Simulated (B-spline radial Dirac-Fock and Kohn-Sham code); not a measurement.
**Characteristic X-ray lines: Pa**

System: atomic protactinium in the configuration 1s2 2s2 2p6 3s2 3p6 3d10 4s2 4p6 4d10 4f14 5s2 5p6 5d10 5f3 6s2 6p6 6d1 7s1 (an excited configuration).

The run's input, task.json:

```json
{"items": [{
  "Z": 91,
  "q": 0,
  "cfg": [[1, 0, 2], [2, 0, 2], [2, 1, 6], [3, 0, 2], [3, 1, 6], [3, 2, 10], [4, 0, 2], [4, 1, 6], [4, 2, 10], [4, 3, 14], [5, 0, 2], [5, 1, 6], [5, 2, 10], [5, 3, 3], [6, 0, 2], [6, 1, 6], [6, 2, 1], [7, 0, 1]],
  "A": 231,
  "rrms": 5.6995,
  "do": ["binding"]
}]}
```

Launch: `python xray_run.py task.json out`

Calculated with a radial B-spline solver, using Dirac-Fock (average of configuration) total-energy differences with a finite nucleus, the Breit interaction including its frequency dependence, and self-energy and vacuum-polarisation corrections. A line energy is the difference of two single-hole energies; the list is a selection of electric-dipole transitions between resolved j subshells. The model has no electron correlation.

```csv
line,energy (eV),wavelength (Å)
K-P3,112572.0,0.11014
K-P2,112564.1,0.11015
K-O3,112395.6,0.11031
K-O2,112345.9,0.11036
Kβ2',111582.1,0.11111
Kβ2'',111365.0,0.11133
Kβ1,108413.6,0.11436
Kβ3,107583.2,0.11524
Kα1,95863.4,0.12933
Kα2,92280.7,0.13436
L1-P3,21092.2,0.58782
L1-P2,21084.3,0.58804
Lγ4,20915.8,0.59278
L1-O2,20866.1,0.59419
L2-Q1,20307.6,0.61053
Lγ6,20212.1,0.61342
Lγ3,20102.3,0.61677
L2-O1,20000.7,0.61990
Lγ2,19885.2,0.62350
Lγ1,19561.8,0.63381
```
